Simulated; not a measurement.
`[F][Ga]([F])[O][SiH3]` + `CN[SiH](C)N` → `CN[SiH](N)[SiH3]` + `C[O][Ga]([F])[F]`  (redistribution)

Program: an electronic-structure code. Geometries: PBE0-D4/def2-TZVP. ΔE: electronic, gas phase. CBS: MP2 limit from def2 TZ/QZ plus the TZ coupled-cluster correction, frozen cores. DFT in def2-TZVPP. B3LYP here is the variant with VWN-RPA as its local correlation; programs differ in this. For Ga outer-core shells are correlated without core-valence functions, which leaves a few kJ/mol of doubt a bond. Scalar relativity is left out up to krypton. One conformer a species, not always the lowest.

```csv
level,ΔE (kJ/mol)
B2PLYP,213.3
PBE,179.2
PBE0,193.6
B3LYP,203.3
MP2/def2-TZVPP,227.2
CCSD(T)/def2-TZVPP,212.7
HF/def2-QZVPP,232.7
SCS-MP2/def2-QZVPP,225.8
```

What does CCSD(T)/CBS give? (An estimate is asked.)

Computed: +214.5 kJ/mol. The listed levels differ from it by -1.2, -35.3, -20.9, -11.2, 12.7, -1.8, 18.2, 11.3 kJ/mol.

Largest T1 diagnostic among the species: 0.014.

From PBE to PBE0 (25 % exact exchange), in def2-TZVPP and without D4, ΔE moves by +14.3 kJ/mol. In def2-TZVPP, CCSD(T) changes the Hartree–Fock value by −18.0 kJ/mol (the triples alone add −3.6 kJ/mol) and MP2 changes it by −3.5 kJ/mol.

CCSD(T)/CBS has its own doubt, a few kJ/mol and more with outer-core shells, so smaller differences from it don't rank the levels.

Wall times of runs on species here (8 to 15 atoms): PBE0-D4/def2-TZVPP single point (4 runs), 2.6 to 7 s each on 2 to 4 threads, plus one NVIDIA H100 GPU for one of the runs; PBE0-D4/def2-TZVP vibrational analysis (2 runs), 96 s to 5.2 min each on 4 threads. They ran on AMD EPYC 7R13 or Arm Neoverse V2 (where recorded). Some hosts and some GPUs were shared, and the program was a development build.
